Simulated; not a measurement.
Trial structure: [SnO2(CH3)]−, start shape: trigonal planar.

```xyz
7

Sn     0.5573     0.9653     0.0000
O      2.3903     0.9653     0.0000
O     -0.3592     2.5527     0.0000
C     -0.5107    -0.8845     0.0000
H     -0.6926    -1.1996    -1.0275
H      0.0780    -1.6445     0.5137
H     -1.4632    -0.7547     0.5137
```
Charge -1, spin multiplicity 1.

Level of theory: B3LYP (VWN5)-D3(BJ)/def2-TZVPD with def2 ECPs, restricted.

After 6 energy evaluations the energy has fallen by 22.85 kJ/mol and the intended bonds are there, in a shape that is trigonal planar. The end point (Cs): very flat minimum (lowest mode 15 cm⁻¹; its symmetry is not resolved).

Final geometry:
Bond lengths (Å): Sn1–O2 1.881, Sn1–O3 1.881, Sn1–C4 2.220, C4–H5 1.092, C4–H6 1.090, C4–H7 1.090; angles (°): O2–Sn1–O3 135.2, O2–Sn1–C4 112.4, O3–Sn1–C4 112.4, Sn1–C4–H5 109.0, Sn1–C4–H6 109.4, Sn1–C4–H7 109.4, H5–C4–H6 109.1, H5–C4–H7 109.1, H6–C4–H7 110.8.

Bonds are judged by distance (1.2 times the sum of covalent radii, 1.32 for bridging hydrogen, 1.5 where pieces are held stiffly; atoms across a flat four-ring of two O, N, S or halogen bridges, and doubly bridged s-block atoms, are not joined).
